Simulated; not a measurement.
Sg+, 105 electrons, occupied as [Rn] 5f14 6d3 7s2. Method: Dirac Kohn-Sham, XLYP, spin-unpolarised, spherical densities, point nucleus; open shells fill j = l - 1/2 first; computed with a radial shooting solver on a logarithmic mesh with Libxc functionals.

Unscreened Slater integrals over Kohn-Sham orbitals (eV). Large and small components are both included. Empty in this configuration: 6d5/2.

integral           value
F0(6d3/2,6d3/2)   11.731
F2(6d3/2,6d3/2)   6.1174
F0(6d3/2,7s1/2)   9.7249
G2(6d3/2,7s1/2)   3.5628
F0(6d3/2,5f7/2)   14.836
F2(6d3/2,5f7/2)   4.3940
G3(6d3/2,5f7/2)   1.5693
G5(6d3/2,5f7/2)   1.2130
F0(6d3/2,5f5/2)   14.883
F2(6d3/2,5f5/2)   4.2780
G1(6d3/2,5f5/2)   1.7776
G3(6d3/2,5f5/2)   1.4557
F0(6d3/2,6d5/2)   11.290
F2(6d3/2,6d5/2)   5.8537
G2(6d3/2,6d5/2)   5.8289
G4(6d3/2,6d5/2)   3.8405
F0(7s1/2,7s1/2)   8.7057
F0(7s1/2,5f7/2)   11.090
G3(7s1/2,5f7/2)  0.51285
F0(7s1/2,5f5/2)   11.113
G3(7s1/2,5f5/2)  0.48990
F0(7s1/2,6d5/2)   9.5010
G2(7s1/2,6d5/2)   3.8694
F0(5f7/2,5f7/2)   28.118
F2(5f7/2,5f7/2)   14.117
F4(5f7/2,5f7/2)   9.3087
F6(5f7/2,5f7/2)   6.8744
F0(5f7/2,5f5/2)   28.498
F2(5f7/2,5f5/2)   14.310
F4(5f7/2,5f5/2)   9.4399
G2(5f7/2,5f5/2)   14.276
G4(5f7/2,5f5/2)   9.4216
G6(5f7/2,5f5/2)   6.9606
F0(5f7/2,6d5/2)   13.912
F2(5f7/2,6d5/2)   3.8196
F4(5f7/2,6d5/2)   1.8599
G1(5f7/2,6d5/2)   1.5268
G3(5f7/2,6d5/2)   1.2576
G5(5f7/2,6d5/2)  0.98005
F0(5f5/2,5f5/2)   28.894
F2(5f5/2,5f5/2)   14.524
F4(5f5/2,5f5/2)   9.5896
F0(5f5/2,6d5/2)   13.952
F2(5f5/2,6d5/2)   3.7122
F4(5f5/2,6d5/2)   1.7792
G1(5f5/2,6d5/2)   1.3789
G3(5f5/2,6d5/2)   1.1628
G5(5f5/2,6d5/2)  0.91331
F0(6d5/2,6d5/2)   10.898
F2(6d5/2,6d5/2)   5.6595
F4(6d5/2,6d5/2)   3.7217

The calculation behind this took 0.26 s (wall time) on one thread (processor not recorded).
